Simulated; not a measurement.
The californium ion Cf3.6+, 94.4 electrons, occupied as [Rn] 5f(up 7, down 1.4) (fractional occupations, a model configuration).

Method: scalar-relativistic Kohn-Sham, BLYP, spin-polarised, spherical densities, finite nucleus; Fermi nuclear charge, rms radius 5.84 fm (estimated from 0.836 A^(1/3) + 0.57 fm); computed with a radial shooting solver on a logarithmic mesh with Libxc functionals.

Energy parts (eV):
| part | energy |
|---|---|
| total | -895581.72 |
| kinetic | 1082608.45 |
| electron-nucleus | -2290395.16 |
| Hartree | 326626.84 |
| exchange-correlation | -14421.87 |

Orbitals (lengths in bohr, moments of r in powers of bohr; <r^-3> diverges for s and p1/2; r(max) is where P^2 peaks):
orbital,occ.,eigenvalue (eV),<r^2>,r(max),<r^-3>
1s up,1,-135536.4,0.0002179,0.007212,-
1s down,1,-135536.4,0.0002179,0.007212,-
2s up,1,-26009.87,0.003227,0.04370,-
2s down,1,-26009.84,0.003227,0.04370,-
2p up,3,-21110.31,0.002991,0.03806,62460
2p down,3,-21110.28,0.002991,0.03806,62460
3s up,1,-6728.133,0.02069,0.1242,-
3s down,1,-6727.353,0.02069,0.1242,-
3p up,3,-5387.644,0.02278,0.1286,15530
3p down,3,-5386.818,0.02278,0.1286,15540
3d up,5,-4333.537,0.01908,0.1055,1623
3d down,5,-4332.884,0.01908,0.1055,1623
4s up,1,-1804.716,0.09418,0.2757,-
4s down,1,-1804.215,0.09420,0.2757,-
4p up,3,-1367.814,0.1119,0.2978,4225
4p down,3,-1367.398,0.1119,0.2978,4223
4d up,5,-966.6095,0.1212,0.3003,407.3
4d down,5,-966.1443,0.1211,0.3003,407.2
4f up,7,-555.8214,0.1159,0.2576,93.40
4f down,7,-555.0768,0.1158,0.2577,93.39
5s up,1,-442.6590,0.3884,0.5637,-
5s down,1,-440.2651,0.3869,0.5630,-
5p up,3,-303.5908,0.4989,0.6298,1071
5p down,3,-300.5394,0.4967,0.6286,1079
5d up,5,-167.6824,0.6741,0.7036,86.53
5d down,5,-164.1513,0.6723,0.7018,87.22
5f up,7,-43.5237,1.419,0.8604,10.78
5f down,1.4,-40.1338,1.487,0.8600,10.56
6s up,1,-94.7031,1.807,1.175,-
6s down,1,-91.7202,1.838,1.179,-
6p up,3,-60.4575,2.736,1.407,182.5
6p down,3,-58.3351,2.818,1.419,174.2

The highest occupied level is 5f down at -40.134 eV. Spin moment in Bohr magnetons: 5.6. The density falls to 0.001 e/bohr^3 at r = 3.29 bohr.

The calculation behind this took 0.3 s (wall time) on one thread (processor not recorded).
